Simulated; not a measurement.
Tb63+, 2 electrons, occupied as 1s1.5 2p0.5 (fractional occupations, a model configuration). All-electron calculation, scalar-relativistic Kohn-Sham, HCTH/407, spin-polarised, spherical densities, finite nucleus; open shells are filled with parallel spins first (spin-orbit coupling, left out, can overturn this in heavy ions); Fermi nuclear charge, rms radius 5.06 fm. Program: a radial shooting solver on a logarithmic mesh with Libxc functionals.

Radial electron density D(r) = 4 pi r^2 rho(r):

| r (bohr) | D(r) (e/bohr) | spin D(r) |
|---|---|---|
| 0.001802 | 7.317 | 2.44 |
| 0.001999 | 8.566 | 2.86 |
| 0.002236 | 10.12 | 3.38 |
| 0.002481 | 11.77 | 3.93 |
| 0.002753 | 13.65 | 4.56 |
| 0.003079 | 15.94 | 5.32 |
| 0.003417 | 18.32 | 6.12 |
| 0.003791 | 20.96 | 7.00 |
| 0.004207 | 23.85 | 7.97 |
| 0.004705 | 27.24 | 9.11 |
| 0.005221 | 30.60 | 10.2 |
| 0.005793 | 34.12 | 11.4 |
| 0.006428 | 37.75 | 12.6 |
| 0.00719 | 41.67 | 14.0 |
| 0.007978 | 45.20 | 15.2 |
| 0.008852 | 48.50 | 16.3 |
| 0.009822 | 51.40 | 17.3 |
| 0.01099 | 53.90 | 18.2 |
| 0.01219 | 55.46 | 18.7 |
| 0.01353 | 56.13 | 19.0 |
| 0.01513 | 55.72 | 19.0 |
| 0.01679 | 54.20 | 18.6 |
| 0.01863 | 51.60 | 17.9 |
| 0.02067 | 47.98 | 16.9 |
| 0.02312 | 43.14 | 15.6 |
| 0.02565 | 38.05 | 14.2 |
| 0.02846 | 32.69 | 12.8 |
| 0.03158 | 27.40 | 11.4 |
| 0.03533 | 22.13 | 10.1 |
| 0.0392 | 17.90 | 9.17 |
| 0.04349 | 14.44 | 8.43 |
| 0.04865 | 11.61 | 7.84 |
| 0.05398 | 9.701 | 7.42 |
| 0.0599 | 8.305 | 7.03 |
| 0.06646 | 7.223 | 6.57 |
| 0.07434 | 6.203 | 5.91 |
| 0.08249 | 5.267 | 5.15 |
| 0.09153 | 4.300 | 4.25 |
| 0.1016 | 3.327 | 3.31 |
| 0.1136 | 2.344 | 2.34 |
| 0.126 | 1.565 | 1.56 |
| 0.1399 | 0.9590 | 0.959 |
| 0.1552 | 0.5337 | 0.534 |
| 0.1736 | 0.2518 | 0.252 |
| 0.1926 | 0.1107 | 0.111 |
| 0.2137 | 0.04254 | 0.0425 |
| 0.239 | 0.01285 | 0.0129 |
| 0.2652 | 0.003561 | 0.00356 |
| 0.2943 | 0.0008204 | 0.000820 |
| 0.3266 | 0.0001540 | 0.000154 |

D(r) has 1 maximum, at r = 0.0137 bohr.

Timing: the calculation behind this needed 0.14 s of wall time on one thread (processor not recorded).
